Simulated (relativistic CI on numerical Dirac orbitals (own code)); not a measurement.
## Level scheme of Bh²⁸⁺

Calculated at this level of theory: Dirac-Coulomb-Breit CI, separate exchange-only KLI orbitals for each configuration, model QED, unscaled Slater integrals (own radial code, finite nucleus).

CI space (outside the closed core [Kr] 4d10 4f14): 5s2.5p6.5d10.5f, 5s2.5p6.5d10.6s, 5s2.5p6.5d10.6p, 5s2.5p6.5d10.5g, 5s2.5p6.5d9.5f2, 5s2.5p6.5d10.6d, 5s2.5p6.5d9.5f.6s, 5s2.5p6.5d9.5f.5g, 5s2.5p5.5d10.5f2, 5s2.5p6.5d10.7s, 5s2.5p6.5d10.6f, 5s2.5p6.5d9.5f.6p, 5s2.5p6.5d10.7p, 5s2.5p6.5d10.6g, 5s2.5p5.5d10.5f.5g, 5s2.5p6.5d10.7d, 5s.5p6.5d10.5f2, 5s2.5p6.5d10.8s, 5s2.5p5.5d10.5f.6s, 5s2.5p6.5d10.8p. Double excitations out of closed p, d and f shells are left out; levels of such configurations are missing from the list, as are those of other unlisted configurations, and high levels can miss mixing partners.

The lowest level is 5s2.5p6.5d10.5f 2F°_5/2, with 100 % of that term; Hund's rules for 5s2.5p6.5d10.5f give 2F° with J = 5/2, in agreement.

| No. | Configuration | Term | J | E (eV) | % | Landé g | Lifetime (s) | jj configuration (%) |
| --- | --- | --- | --- | --- | --- | --- | --- | --- |
| 1 | 5s2.5p6.5d10.5f | 2F° | 5/2 | 0.000 | 100 | 0.854 |  | 5f5/2 (100) |
| 2 | 5s2.5p6.5d10.5f | 2F° | 7/2 | 6.248 | 100 | 1.141 | 6.78e-04 | 5f7/2 (100) |
| 3 | 5s2.5p6.5d10.6s | 2S | 1/2 | 9.279 | 99 | 1.999 | 2.63e+05 | 6s (99) |
| 4 | 5s2.5p6.5d10.6p | 2P° | 1/2 | 54.627 | 99 | 0.663 | 6.54e-11 | 6p1/2 (99) |
| 5 | 5s2.5p6.5d10.6p | 2P° | 3/2 | 117.664 | 99 | 1.332 | 5.14e-12 | 6p3/2 (99) |
| 6 | 5s2.5p6.5d9.5f2 | 4F | 3/2 | 174.473 | 88 | 0.458 | 1.06e-07 | 5d5/2^5 5f5/2^2 (88) |
| 7 | 5s2.5p6.5d9.5f2 | 4F | 5/2 | 174.501 | 44 | 0.939 | 1.12e-08 | 5d5/2^5 5f5/2^2 (95) |
| 8 | 5s2.5p6.5d9.5f2 | 4G | 7/2 | 176.241 | 36 | 1.008 | 3.02e-09 | 5d5/2^5 5f5/2^2 (89) |
| 9 | 5s2.5p6.5d9.5f2 | 2K | 13/2 | 178.003 | 43 | 0.975 | 5.80e+01 | 5d5/2^5 5f5/2^2 (98) |
| 10 | 5s2.5p6.5d9.5f2 | 4H | 9/2 | 178.494 | 31 | 1.007 | 5.35e-10 | 5d5/2^5 5f5/2^2 (92) |
| 11 | 5s2.5p6.5d9.5f2 | 4G | 5/2 | 178.655 | 25 | 1.020 | 2.58e-09 | 5d5/2^5 5f5/2^2 (90) |
| 12 | 5s2.5p6.5d9.5f2 | 4F | 7/2 | 179.733 | 34 | 1.143 | 1.29e-09 | 5d5/2^5 5f5/2 5f7/2 (88) |
| 13 | 5s2.5p6.5d9.5f2 | 4I | 11/2 | 179.854 | 33 | 0.978 | 7.51e-03 | 5d5/2^5 5f5/2^2 (96) |
| 14 | 5s2.5p6.5d9.5f2 | 4D | 3/2 | 180.369 | 42 | 1.100 | 8.38e-10 | 5d5/2^5 5f5/2^2 (84) |
| 15 | 5s2.5p6.5d9.5f2 | 4G | 7/2 | 180.908 | 40 | 1.032 | 8.77e-09 | 5d5/2^5 5f5/2^2 (85) |
| 16 | 5s2.5p6.5d9.5f2 | 4F | 9/2 | 181.322 | 44 | 1.210 | 4.37e-10 | 5d5/2^5 5f5/2 5f7/2 (88) |
| 17 | 5s2.5p6.5d9.5f2 | 4P | 1/2 | 181.742 | 57 | 1.703 | 4.76e-08 | 5d5/2^5 5f5/2^2 (82) |
| 18 | 5s2.5p6.5d10.5g | 2G | 7/2 | 182.167 | 33 | 1.097 | 9.63e-10 | 5d5/2^5 5f5/2 5f7/2 (56) |
| 19 | 5s2.5p6.5d9.5f2 | 2F | 5/2 | 182.466 | 38 | 0.959 | 2.05e-10 | 5d5/2^5 5f5/2 5f7/2 (88) |
| 20 | 5s2.5p6.5d9.5f2 | 4K | 15/2 | 182.514 | 72 | 1.088 | 8.72e-04 | 5d5/2^5 5f5/2 5f7/2 (100) |
| 21 | 5s2.5p6.5d9.5f2 | 4H | 9/2 | 182.731 | 26 | 1.012 | 5.09e-10 | 5d5/2^5 5f5/2^2 (88) |
| 22 | 5s2.5p6.5d9.5f2 | 4H | 11/2 | 183.323 | 46 | 1.171 | 4.17e-04 | 5d5/2^5 5f5/2 5f7/2 (95) |
| 23 | 5s2.5p6.5d9.5f2 | 2G | 7/2 | 183.658 | 34 | 0.974 | 1.32e-08 | 5d5/2^5 5f5/2 5f7/2 (76) |
| 24 | 5s2.5p6.5d9.5f.6s | 4P° | 1/2 | 183.862 | 90 | 2.448 | 2.09e-08 | 5d5/2^5 5f5/2 6s (98) |
| 25 | 5s2.5p6.5d9.5f2 | 4H | 13/2 | 184.108 | 47 | 1.143 | 1.80e-03 | 5d5/2^5 5f5/2 5f7/2 (96) |
| 26 | 5s2.5p6.5d10.6d | 2D | 3/2 | 184.162 | 99 | 0.798 | 1.32e-12 | 6d3/2 (99) |
| 27 | 5s2.5p6.5d10.5g | 2G | 9/2 | 184.458 | 33 | 1.040 | 6.07e-11 | 5d5/2^5 5f5/2 5f7/2 (43) |
| 28 | 5s2.5p6.5d9.5f2 | 4K | 17/2 | 184.561 | 51 | 1.116 | 1.74e-02 | 5d5/2^5 5f5/2 5f7/2 (84) |
| 29 | 5s2.5p6.5d9.5f2 | 2F | 5/2 | 184.737 | 32 | 1.082 | 7.70e-10 | 5d5/2^5 5f5/2 5f7/2 (88) |
| 30 | 5s2.5p6.5d9.5f2 | 2G | 9/2 | 185.591 | 31 | 1.108 | 2.39e-10 | 5d5/2^5 5f5/2 5f7/2 (68) |
| 31 | 5s2.5p6.5d9.5f2 | 2D | 3/2 | 185.940 | 65 | 0.952 | 4.37e-09 | 5d5/2^5 5f5/2 5f7/2 (88) |
| 32 | 5s2.5p6.5d9.5f2 | 4I | 13/2 | 185.951 | 44 | 1.060 | 3.99e-04 | 5d5/2^5 5f5/2 5f7/2 (99) |
| 33 | 5s2.5p6.5d9.5f2 | 4G | 9/2 | 185.972 | 27 | 1.088 | 3.19e-10 | 5d5/2^5 5f5/2 5f7/2 (78) |
| 34 | 5s2.5p6.5d9.5f2 | 2H | 11/2 | 186.039 | 30 | 1.062 | 4.14e-04 | 5d5/2^5 5f5/2 5f7/2 (97) |
| 35 | 5s2.5p6.5d9.5f.6s | 4P° | 3/2 | 186.105 | 71 | 1.561 | 6.72e-09 | 5d5/2^5 5f5/2 6s (90) |
| 36 | 5s2.5p6.5d9.5f2 | 4D | 1/2 | 186.387 | 41 | 0.822 | 1.11e-07 | 5d5/2^5 5f5/2 5f7/2 (93) |
| 37 | 5s2.5p6.5d9.5f2 | 2F | 7/2 | 186.550 | 31 | 1.118 | 5.19e-09 | 5d5/2^5 5f5/2 5f7/2 (75) |
| 38 | 5s2.5p6.5d9.5f2 | 4D | 5/2 | 186.678 | 37 | 1.242 | 1.65e-10 | 5d5/2^5 5f5/2^2 (63) |
| 39 | 5s2.5p6.5d9.5f.6s | 2P° | 1/2 | 187.704 | 72 | 0.549 | 2.27e-08 | 5d5/2^5 5f5/2 6s (95) |
| 40 | 5s2.5p6.5d9.5f2 | 4P | 3/2 | 187.901 | 37 | 1.165 | 1.65e-10 | 5d5/2^5 5f5/2 5f7/2 (90) |
| 41 | 5s2.5p6.5d9.5f2 | 4H | 11/2 | 188.309 | 52 | 1.136 | 1.70e-04 | 5d5/2^5 5f5/2 5f7/2 (91) |
| 42 | 5s2.5p6.5d9.5f2 | 2L | 17/2 | 188.966 | 51 | 1.114 | 5.18e-04 | 5d5/2^5 5f7/2^2 (84) |
| 43 | 5s2.5p6.5d9.5f2 | 2G | 9/2 | 188.970 | 38 | 1.053 | 3.44e-10 | 5d5/2^5 5f5/2 5f7/2 (92) |
| 44 | 5s2.5p6.5d9.5f2 | 2F | 7/2 | 189.234 | 44 | 1.126 | 1.67e-09 | 5d5/2^5 5f5/2 5f7/2 (49) |
| 45 | 5s2.5p6.5d9.5f.6s | 4D° | 5/2 | 189.481 | 48 | 1.329 | 6.87e-07 | 5d5/2^5 5f5/2 6s (90) |

Energies count from the lowest computed level; ° marks odd parity; lifetimes are radiative, by E1, M1, E2, M2, E3 decay to levels of this space only. Filled j subshells are mostly left out of the jj labels.

The mean weight of the leading LS term, summed over parents, in these 45 levels is 52 %, and that of the leading jj configuration (from the same eigenvectors) 87 %, so jj coupling describes them better and the LS labels are nominal.

At this charge transitions that keep the count of f electrons are usually good to a few per cent. Terms inside the open d or f shell come out 10 to 20 % too wide with unscaled integrals. Levels that differ in their count of f electrons can be misplaced by several ten thousand cm⁻¹, since the correlation energy of f electrons is missing or only estimated; rates across such gaps can be off by orders of magnitude.

LS names give the leading component of a level, which can be under half, so a name can repeat, a term be missing and a line seem to break the LS rules.

Run time: the run behind this needed 1.7 s of wall time on one thread of Intel Xeon 6975P-C (Granite Rapids). The host was shared, so the time is rough.
